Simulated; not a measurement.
Q: Coherent X-ray form factor from a spherical all-electron density. Method: scalar-relativistic Kohn-Sham, LDA (Slater exchange, Perdew-Wang correlation), spin-unpolarised, spherical densities, point nucleus; computed with a radial shooting solver on a logarithmic mesh with Libxc functionals.

sin(theta)/lambda (1/angstrom)  f0 (electrons)
0.05                                    92.719
0.1                                     89.402
0.15                                    85.031
0.2                                     80.313
0.25                                    75.634
0.3                                     71.211
0.4                                     63.475
0.5                                     57.139
0.6                                     51.834
0.8                                     43.330
1                                       36.864
1.25                                    30.632
1.5                                     25.638
2                                       18.527

The species is in the configuration that NIST lists as its ground one. Which atom or ion scatters so?

A: The americium ion Am+, [Rn] 5f7 7s1. Extrapolating in s^2 from the first two rows gives f0(0) = 93.8, near the electron count 94; among species with that count, the fall with angle is slower the higher Z, and the table is that of Z = 95; from so few rows the species is fixed only to a neighbour or two.

Run time: the calculation behind this needed 0.17 s (wall time) on one thread (processor not recorded).
